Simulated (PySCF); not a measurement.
Compound: C6H12N2Si.
Cartesian coordinates in Å at the GFN2-xTB level; atoms count from 1:
```
atom  x, y, z in Å
C1    -2.6809    1.7797   -0.4703
N2    -1.8581    1.0715    0.1448
Si3   -1.5165   -0.6197    0.1768
C4     0.3219   -0.8236   -0.3160
C5     0.6336   -2.3108   -0.4689
C6     1.2906   -0.2092    0.6965
C7     1.2278    1.3223    0.7183
C8     2.1291    1.8572    1.7021
N9     2.8537    2.2639    2.4882
H10   -3.4146    1.4024   -1.1874
H11   -2.6932    2.8537   -0.2984
H12   -1.7135   -0.9538    1.5869
H13   -2.3310   -1.4784   -0.6935
H14    0.5024   -0.3457   -1.2861
H15    0.4884   -2.8302    0.4762
H16    1.6672   -2.4603   -0.7809
H17   -0.0138   -2.7712   -1.2116
H18    2.3129   -0.5144    0.4488
H19    1.0696   -0.5932    1.6952
H20    0.2129    1.6508    0.9542
H21    1.5026    1.7258   -0.2612
```

Computed at PBE0/pcSseg-1 (PySCF, non-relativistic), with Q(14N) = 0.02044 b: N2, 14N (I = 1): χzz = -4.924 MHz, η = 0.789; N9, 14N (I = 1): χzz = -4.568 MHz, η = 0.037.

Question: Find the zero-field quadrupole resonance frequencies of 14N at N2.

Answer: From ν± = (3/4)|χ|(1 ± η/3) and ν0 = |χ|η/2: ν+ 4.664 MHz, ν− 2.722 MHz, ν0 1.942 MHz (C=N nitrogen).

Question: Find the zero-field quadrupole resonance frequencies of 14N at N9.

Answer: From ν± = (3/4)|χ|(1 ± η/3) and ν0 = |χ|η/2: ν+ 3.468 MHz, ν− 3.384 MHz, ν0 0.085 MHz (nitrile nitrogen).

In a crystal, neighbours and librations shift these lines. Geometry: GFN2-xTB, one conformer, isolated molecule. GFN2-xTB bond lengths can be off by several hundredths of an ångström, more for odd bonds, and the gradients follow them. The small basis limits the accuracy of the gradients.

Run time: the PBE0/pcSseg-1 NMR shielding run behind this (21 atoms in its input) took 53 s of wall time on one thread of Arm Neoverse V2, with a peak memory of 0.93 GiB. The host was shared, so the time is rough.
